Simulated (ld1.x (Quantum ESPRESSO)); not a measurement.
## Ru (Z = 44): TM pseudisation with PBE, scalar-relativistic reference atom.

* Element: Ru (Z = 44)
* Generator: ld1.x (Quantum ESPRESSO) 7.5
* Type: norm-conserving Troullier–Martins (Kleinman–Bylander form)
* Functional: PBE
* Relativity: scalar-relativistic
* Frozen core: [Ar] 3d10 4s2
* Valence charge: 14
* Reference configuration: 4p6 4d7 5s1 5p0
* Partial waves: 5s (bound): rc 1.95 bohr; 4p (bound): rc 1.90 bohr; 4d (bound): rc 1.95 bohr
* Local potential: the d channel
* Core correction: a·sin(br)/r model core, default radius (core density twice the valence density)

All-electron outer shells of the reference configuration (PBE, scalar-relativistic, ld1.x):

| shell | level (eV) | outermost node (bohr) | outermost maximum (bohr) |
| --- | --- | --- | --- |
| 3d | -273.12 | – | 0.30 |
| 4s | -76.37 | 0.48 | 0.92 |
| 4p | -46.42 | 0.49 | 0.98 |
| 4d | -5.20 | 0.48 | 1.21 |
| 5s | -4.24 | 1.24 | 2.73 |
| 5p | -0.91 | 1.41 | 3.97 |

Problem. Estimate the cutoffs (Ry, on a coarse ladder) from which the occupation-weighted sum of valence levels, in a spherical-Bessel basis at the reference potential, stays within 10 and 1 mRy of its value at 400 Ry.

Solution. 50 Ry and 70 Ry.

Problem. Does the potential have ghost states?

Solution. Ghost state, extra bound levels that the all-electron valence spectrum of the same l lacks: s at -60.7 eV. A true bound ghost makes a file unfit for plane-wave use.

Problem. Which valence shell sets the plane-wave cutoff?

Solution. 4d: its level needs 50 Ry to come within 1 mRy, against 35 Ry for 5s.

Problem. Tests: 4p6 4d7 5s0 5p0; 4p6 4d6 5s0 5p0; 4p6 4d5 5s0 5p0; 4p6 4d4 5s0 5p0; 4p6 4d8 5s0 5p0; 4p6 4d7 5s0 5p1; 4p6 4d6 5s2 5p0. Which has the largest error in its energy relative to the reference configuration, and how large is it?

Solution. 4p6 4d4 5s0 5p0, with -68 meV (all-electron minus pseudo) on +100.61 eV.

The calculation behind this needed 1.3 s of wall time on one thread (processor not recorded).
